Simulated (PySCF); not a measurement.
Molecule: `CC(C)(C)S(=O)(=O)O`, C₄H₁₀O₃S.

Mapped SMILES: `[CH3:1][C:2]([CH3:3])([CH3:4])[S:5](=[O:6])(=[O:7])[OH:8]`. Hydrogens are named by the atom that carries them.

Geometry PBE0-D3(BJ)/def2-SVP throughout; GIAO in PySCF 2.14, gas phase, one conformer, non-relativistic; equivalent atoms averaged; basis pcSseg-1.

For orientation, HF gives these absolute shieldings σ: C2 135.7, C1/C3/C4 168.9, S5 170.7, O6/O7 158.1, O8 171.4, H(O8) 27.45, H(C1)/H(C3)/H(C4) 30.27 ppm.

A run gave: C2 119.1, C1/C3/C4 159.7, S5 142.9, O6/O7 112.7, O8 140.1, H(O8) 27.27, H(C1)/H(C3)/H(C4) 29.87 ppm (absolute shieldings σ).

Q: Which functional was used in that run?
A. BHandHLYP
B. KT3
C. B3LYP
D. PBE0
E. BP86

A: D. S5 tells them apart best: PBE0 gives 142.9, BHandHLYP gives 133.8, B3LYP gives 121.1, KT3 gives 182.6, BP86 gives 131.8 ppm.

Run times: 6 timed runs behind this (inputs of 18 atoms) took 15 to 40 s of wall time each (median 27 s), on one thread (processor not recorded). Among them: HF/pcSseg-1 NMR shielding, 15 s; KT3/pcSseg-1 NMR shielding, 40 s. Each time covers all that its run computed.
